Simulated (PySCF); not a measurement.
A series of derivatives of COC1CC1[SiH3]

Parent skeleton `[CH3:1][O:2][CH:3]1[CH2:4][CH:5]1[SiH3:6]`; one hydrogen on atom 4 is replaced by X. Hydrogens on one atom are averaged.

Calculated, not measured (PySCF): shieldings: GIAO PBE0/pcSseg-1, geometry from GFN2-xTB. Non-relativistic Hamiltonian, in vacuum, one conformer, equivalent nuclei averaged.

δ = σ(ref) − σ, references computed at the same level: TMS for 13C (σref 186.93) and 29Si (σref 349.16) and 1H (σref 31.72); H2O for 17O (σref 336.08).

Parent (X = H): C1 59.6, O2 37.3, C3 58.9, C4 12.7, C5 1.1, Si6 -65.0, H(C1) 3.48, H(C3) 3.32, H(C4) 0.48 ppm. Effects are Δδ = δ(X) − δ(H), positive for deshielding.

(1) Order these by the shift of C5, most shielded first.
A. X = OCHO
B. X = CH2Cl
C. X = CH2F

(2) Order these by the shift of C3, most shielded first.
A. X = OCHO
B. X = CH2F
C. X = F

(3) Order these by the shift of Si6, most shielded first.
A. X = OCH3
B. X = OCHO
C. X = F
D. X = CH2Cl
E. X = CH2F

Answers

(1) C (+3.1 ppm), B (+6.9 ppm), A (+8.8 ppm).

(2) B (+4.0 ppm), C (+6.2 ppm), A (+9.8 ppm).

(3) A (-23.7 ppm), C (-15.6 ppm), E (-12.2 ppm), B (-4.8 ppm), D (-0.7 ppm).

Experimental scales use liquid or dissolved standards, which lie at an offset from isolated H2O (liquid H2O: subtract about 36 ppm).

Timing: 6 timed runs behind this (PBE0/pcSseg-1 NMR shielding; inputs of 16 to 20 atoms) took 31 to 78 s of wall time each (median 42 s), on one thread of Arm Neoverse N1 or Arm Neoverse V2. The hosts were shared with other jobs.
